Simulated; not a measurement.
Calculated with an electronic-structure code (gas phase, PBE0-D4/def2-TZVP geometries, no zero-point term in ΔE). CBS: MP2 limit from def2 TZ/QZ plus the TZ coupled-cluster correction, frozen cores. Each species was taken in one conformer, which may not be the lowest.

Consider the redistribution: `CS[SiH2][SiH3]` + `C[SiH]([SiH3])BN` → `CS[SiH2][SiH2]N` + `B[SiH](C)[SiH3]`.

```csv
level,ΔE (kJ/mol)
HF/CBS(def2),101.9
MP2/CBS(def2),104.6
```

(1) What does CCSD(T)/CBS give? (Estimate.)

Largest T1 diagnostic among the species: 0.013.

## Answers

(1) Computed: +106.6 kJ/mol. The listed levels differ from it by -4.7, -2.0 kJ/mol.

In def2-TZVPP, CCSD(T) changes the Hartree–Fock value by +8.2 kJ/mol (the triples alone add +1.9 kJ/mol) and MP2 changes it by +6.2 kJ/mol. The D4 term adds −7.0 kJ/mol with B3LYP and −3.9 kJ/mol with PBE0; it sums over pairs of atoms, weighted by their polarisabilities, and B3LYP, whose exchange is more repulsive, gets the larger term. From PBE to PBE0 (25 % exact exchange), in def2-TZVPP and without D4, ΔE moves by −4.0 kJ/mol.

B3LYP here is the variant with VWN-RPA as its local correlation; programs differ in this.

CCSD(T)/CBS has its own doubt, a few kJ/mol and more with outer-core shells, so smaller differences from it don't rank the levels.

Wall-clock times of runs on species here (12 to 15 atoms): PBE0-D4/def2-TZVPP single point (4 runs), 2 to 4 s each on 2 to 4 threads, plus one NVIDIA H100 GPU for one of the runs; PBE0-D4/def2-TZVP vibrational analysis, 2.6 min on 4 threads. They ran on various AMD EPYC and Arm Neoverse processors. The hosts and some GPUs were shared, and the program was a development build.
